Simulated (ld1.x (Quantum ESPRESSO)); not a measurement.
# Pseudopotential generation for Cu: PAW, PBE, scalar-relativistic.

ld1.x (Quantum ESPRESSO) 7.5 was run on this input:

```
&input
   title='Cu', zed=29., rel=1, dft='PBE', iswitch=3,
   config='[Ar] 3d10 4s0 4p1',
   nld=3, rlderiv=3.35, eminld=-3.0, emaxld=5.0, deld=0.02
 /
 &inputp
   pseudotype=3, lpaw=.true., tm=.true., lloc=-1, rcloc=1.25,
   nlcc=.true., rcore=1.20,
   which_augfun='PSQ', rmatch_augfun_nc=.true.,
   file_pseudopw='Cu.UPF', file_wfcaegen='ae.wfc', file_wfcncgen='nc.wfc', file_beta='beta', file_chi='chi', file_wfcusgen='us.wfc'
 /
6
4S  1  0   0.00   0.00  1.75  2.10  0.0
4S  1  0   0.00   0.05  1.75  2.10  0.0
4P  2  1   1.00   0.00  2.40  3.10  0.0
4P  2  1   0.00   3.15  2.40  3.10  0.0
3D  3  2  10.00   0.00  1.25  1.60  0.0
3D  3  2   0.00   1.60  1.25  1.60  0.0
 &test
   configts(1)='3d10 4s0 4p1'
 /
```

Command:

```bash
ld1.x < Cu.in > Cu.out
```

Resulting log (shortened: banner, matrices, multipoles, cross overlaps and the repeated all-electron block are left out):

```
Program LD1 v.7.5
     --------------------------- All-electron run ----------------------------

     Cu
     scalar relativistic calculation

     atomic number is 29.00
     dft =PBE   lsd =0 sic =0 latt =0  beta=0.20 tr2=1.0E-14
     Exchange-correlation= PBE
                           (   1   4   3   4   0   0   0)
     mesh =1199 r(mesh) = 100.25372 a.u. xmin = -7.00 dx = 0.01250
     1 Ry =  13.60569312 eV, c = 137.03599908

     n l     nl                  e(Ry)          e(Ha)          e(eV)
     1 0     1S 1( 2.00)      -650.7051      -325.3526     -8853.2942
     2 0     2S 1( 2.00)       -78.2353       -39.1176     -1064.4451
     2 1     2P 1( 6.00)       -67.5422       -33.7711      -918.9589
     3 0     3S 1( 2.00)        -8.5869        -4.2934      -116.8306
     3 1     3P 1( 6.00)        -5.4600        -2.7300       -74.2876
     3 2     3D 1(10.00)        -0.5257        -0.2629        -7.1526
     4 0     4S 1( 0.00)        -0.4461        -0.2231        -6.0698
     4 1     4P 1( 1.00)        -0.1260        -0.0630        -1.7148

     final scf error:  3.6E-15 reached in  34 iterations

     Etot =   -3309.397502 Ry,   -1654.698751 Ha,  -45026.646836 eV

     Ekin =    3358.624779 Ry,    1679.312389 Ha,   45696.418052 eV
     Encl =   -7964.394061 Ry,   -3982.197031 Ha, -108361.101510 eV
     Eh   =    1431.337197 Ry,     715.668598 Ha,   19474.334651 eV
     Exc  =    -134.965416 Ry,     -67.482708 Ha,   -1836.298029 eV

     normalization and overlap integrals

     s(1S/1S) =  1.000000  <r> =   0.0521  <r2> =    0.0037  r(max) =   0.0341
     s(2S/2S) =  1.000000  <r> =   0.2352  <r2> =    0.0653  r(max) =   0.1960
     s(2P/2P) =  1.000000  <r> =   0.2064  <r2> =    0.0523  r(max) =   0.1585
     s(3S/3S) =  1.000000  <r> =   0.7123  <r2> =    0.5870  r(max) =   0.6112
     s(3P/3P) =  1.000000  <r> =   0.7500  <r2> =    0.6660  r(max) =   0.6189
     s(3D/3D) =  1.000000  <r> =   1.0293  <r2> =    1.4925  r(max) =   0.6036
     s(4S/4S) =  1.000000  <r> =   2.8139  <r2> =    9.3218  r(max) =   2.2149
     s(4P/4P) =  1.000000  <r> =   4.5203  <r2> =   24.8609  r(max) =   3.3458

     ------------------------ End of All-electron run ------------------------

     --------------------- Generating PAW atomic setup --------------------

      Generating local potential from pseudized AE potential:
      Matching radius rcloc =   1.2500

      Local pseudo, rcloc= 1.262 Estimated cut-off energy=    15.59 Ry

      Computing core charge for nlcc:

       r > 1.20 : true rho core
       r < 1.20 : rho core = a sin(br)/r    a=   4.93  b=   2.24

      Integrated core pseudo-charge :   3.42
      Wfc-us  4S rcutus= 2.081  Estimated cut-off energy=    10.09 Ry
      Wfc-us  4S rcutus= 2.081  Estimated cut-off energy=    10.83 Ry
      Wfc-us  4P rcutus= 3.104  Estimated cut-off energy=     7.71 Ry
      Wfc-us  4P rcutus= 3.104  Estimated cut-off energy=     7.53 Ry
      Wfc-us  3D rcutus= 1.580  Estimated cut-off energy=    46.65 Ry
      Wfc-us  3D rcutus= 1.580  Estimated cut-off energy=    85.04 Ry

     Required augmentation: PSQ   radius:    3.100000

     Q pseudized with Bessel functions
     Expected ecutrho=     287.5459 due to l1=  2   l2=  2

     Estimated PAW energy = -212.675700 Ryd

     ------------------- End of pseudopotential generation -------------------

     Computing logarithmic derivative in   3.36684
     Computing logarithmic derivative in   3.36684
     Computing the partial wave expansion
     R is outside the sphere for l=    0 j= 0.00
     R is outside the sphere for l=    0 j= 0.00
     R is outside the sphere for l=    1 j= 0.00
     R is outside the sphere for l=    1 j= 0.00
     R is outside the sphere for l=    2 j= 0.00
     R is outside the sphere for l=    2 j= 0.00

     ---------------------- Testing the pseudopotential ----------------------

     Cu
     scalar relativistic calculation

     atomic number is 29.00   valence charge is 11.00
     dft = SLA  PW   PBX  PBC   lsd =0 sic =0 latt =0  beta=0.20 tr2=1.0E-14
     mesh =1199 r(mesh) = 100.25372 xmin = -7.00 dx = 0.01250

     n l     nl             e AE (Ry)        e PS (Ry)    De AE-PS (Ry)
     3 2     3D   1(10.00)       -0.52571       -0.52573        0.00002
     1 0     4S   1( 0.00)       -0.44612       -0.44613        0.00001
     2 1     4P   1( 1.00)       -0.12603       -0.12604        0.00000

     eps = 4.9E-16  iter =  6

     Etot =   -3309.397502 Ry,   -1654.698751 Ha,  -45026.646836 eV
     Etotps =  -212.675715 Ry,    -106.337857 Ha,   -2893.600510 eV

     Ekin =     187.556402 Ry,      93.778201 Ha,    2551.834846 eV
     Encl =    -364.123826 Ry,    -182.061913 Ha,   -4954.157033 eV
     Ehrt =      98.857097 Ry,      49.428548 Ha,    1345.019324 eV
     Ecxc =    -134.965388 Ry,     -67.482694 Ha,   -1836.297647 eV
     (Ecc =      -4.086112 Ry,      -2.043056 Ha,     -55.594390 eV)

     ---------------------- End of pseudopotential test ----------------------
```

Note: ghost state, extra bound levels that the all-electron valence spectrum of the same l lacks: s at -14.7 eV. A true bound ghost makes a file unfit for plane-wave use.

Generation and configuration tests took about 1.6 s on one core of a shared server CPU.

Transferability test of the new file with ld1.x, input:

```
&input
   title='Cu', zed=29., rel=1, dft='PBE', iswitch=2,
   config='[Ar] 3d10 4s0 4p1'
 /
 &test
   file_pseudo='Cu.UPF', nconf=8,
   configts(1)='3d10 4s0 4p1',
   configts(2)='3d10 4s1 4p0',
   configts(3)='3d10 4s0 4p0',
   configts(4)='3d9 4s0 4p0',
   configts(5)='3d9 4s2 4p0',
   configts(6)='3d9 4s1 4p0',
   configts(7)='3d7 4s0 4p0',
   configts(8)='3d10 4s0.5 4p0'
 /
```

```bash
ld1.x < Cu.test.in > Cu.test.out
```

Pseudopotential blocks of its output, shortened (energy terms left out; the distinct warnings before each block abridged to one line each):

```
     ---------------------- Testing the pseudopotential ----------------------

     n l     nl             e AE (Ry)        e PS (Ry)    De AE-PS (Ry)
     3 2     3D   1(10.00)       -0.52571       -0.52573        0.00002
     1 0     4S   1( 0.00)       -0.44612       -0.44613        0.00001
     2 1     4P   1( 1.00)       -0.12603       -0.12604        0.00000

     eps = 4.9E-16  iter =  6

     Etot =   -3309.397502 Ry,   -1654.698751 Ha,  -45026.646835 eV
     Etotps =  -212.675715 Ry,    -106.337857 Ha,   -2893.600510 eV

     ---------------------- End of pseudopotential test ----------------------

          ---------------------- Testing the pseudopotential ----------------------

     n l     nl             e AE (Ry)        e PS (Ry)    De AE-PS (Ry)
     3 2     3D   1(10.00)       -0.37027       -0.37093        0.00066
     1 0     4S   1( 1.00)       -0.33878       -0.33833       -0.00045
     2 1     4P   1( 0.00)       -0.05121       -0.05115       -0.00006

     eps = 2.3E-15  iter = 11

     Etot =   -3309.701531 Ry,   -1654.850765 Ha,  -45030.783357 eV
     Etotps =  -212.979625 Ry,    -106.489813 Ha,   -2897.735422 eV
     dEtot_ae =      -0.304029 Ry
     dEtot_ps =      -0.303910 Ry,   Delta E=      -0.000118 Ry

     ---------------------- End of pseudopotential test ----------------------

          ---------------------- Testing the pseudopotential ----------------------

     n l     nl             e AE (Ry)        e PS (Ry)    De AE-PS (Ry)
     3 2     3D   1(10.00)       -1.00387       -1.00320       -0.00067
     1 0     4S   1( 0.00)       -0.87409       -0.87444        0.00035
     2 1     4P   1( 0.00)       -0.48142       -0.48173        0.00031

     eps = 3.6E-16  iter =  9

     Etot =   -3309.102669 Ry,   -1654.551334 Ha,  -45022.635421 eV
     Etotps =  -212.380777 Ry,    -106.190388 Ha,   -2889.587671 eV
     dEtot_ae =       0.294834 Ry
     dEtot_ps =       0.294938 Ry,   Delta E=      -0.000105 Ry

     ---------------------- End of pseudopotential test ----------------------

          Warning: n=3, l=2 expected 0 nodes, found 1
     ---------------------- Testing the pseudopotential ----------------------

     n l     nl             e AE (Ry)        e PS (Ry)    De AE-PS (Ry)
     3 2     3D   1( 9.00)       -2.17762       -2.19174        0.01411  !
     1 0     4S   1( 0.00)       -1.64243       -1.64258        0.00015
     2 1     4P   1( 0.00)       -1.12816       -1.12864        0.00049

     eps = 4.2E-16  iter = 13

     Etot =   -3307.534761 Ry,   -1653.767381 Ha,  -45001.302955 eV
     Etotps =  -210.808120 Ry,    -105.404060 Ha,   -2868.190591 eV
     dEtot_ae =       1.862741 Ry
     dEtot_ps =       1.867595 Ry,   Delta E=      -0.004854 Ry

     ---------------------- End of pseudopotential test ----------------------

          ---------------------- Testing the pseudopotential ----------------------

     n l     nl             e AE (Ry)        e PS (Ry)    De AE-PS (Ry)
     3 2     3D   1( 9.00)       -0.69958       -0.71357        0.01399  !
     1 0     4S   1( 2.00)       -0.42717       -0.42540       -0.00177
     2 1     4P   1( 0.00)       -0.08609       -0.08580       -0.00029

     eps = 8.5E-15  iter = 17

     Etot =   -3309.556741 Ry,   -1654.778371 Ha,  -45028.813395 eV
     Etotps =  -212.827983 Ry,    -106.413991 Ha,   -2895.672221 eV
     dEtot_ae =      -0.159239 Ry
     dEtot_ps =      -0.152268 Ry,   Delta E=      -0.006971 Ry

     ---------------------- End of pseudopotential test ----------------------

          ---------------------- Testing the pseudopotential ----------------------

     n l     nl             e AE (Ry)        e PS (Ry)    De AE-PS (Ry)
     3 2     3D   1( 9.00)       -1.38593       -1.39929        0.01336  !
     1 0     4S   1( 1.00)       -0.99920       -0.99783       -0.00136
     2 1     4P   1( 0.00)       -0.56486       -0.56435       -0.00051

     eps = 8.5E-15  iter = 17

     Etot =   -3308.850568 Ry,   -1654.425284 Ha,  -45019.205425 eV
     Etotps =  -212.123406 Ry,    -106.061703 Ha,   -2886.085962 eV
     dEtot_ae =       0.546934 Ry
     dEtot_ps =       0.552309 Ry,   Delta E=      -0.005375 Ry

     ---------------------- End of pseudopotential test ----------------------

          ---------------------- Testing the pseudopotential ----------------------

     n l     nl             e AE (Ry)        e PS (Ry)    De AE-PS (Ry)
     3 2     3D   1( 7.00)       -5.21378       -5.35724        0.14346  !
     1 0     4S   1( 0.00)       -3.53893       -3.54492        0.00599  !
     2 1     4P   1( 0.00)       -2.81949       -2.87083        0.05134  !

     eps = 1.1E-15  iter = 21

     Etot =   -3300.278327 Ry,   -1650.139164 Ha,  -44902.574139 eV
     Etotps =  -203.417431 Ry,    -101.708716 Ha,   -2767.635142 eV
     dEtot_ae =       9.119175 Ry
     dEtot_ps =       9.258284 Ry,   Delta E=      -0.139109 Ry

     ---------------------- End of pseudopotential test ----------------------

          ---------------------- Testing the pseudopotential ----------------------

     n l     nl             e AE (Ry)        e PS (Ry)    De AE-PS (Ry)
     3 2     3D   1(10.00)       -0.67108       -0.67110        0.00002
     1 0     4S   1( 0.50)       -0.59517       -0.59507       -0.00010
     2 1     4P   1( 0.00)       -0.25132       -0.25129       -0.00003

     eps = 7.1E-15  iter =  8

     Etot =   -3309.469123 Ry,   -1654.734561 Ha,  -45027.621283 eV
     Etotps =  -212.747337 Ry,    -106.373668 Ha,   -2894.574978 eV
     dEtot_ae =      -0.071621 Ry
     dEtot_ps =      -0.071622 Ry,   Delta E=       0.000001 Ry

     ---------------------- End of pseudopotential test ----------------------
```
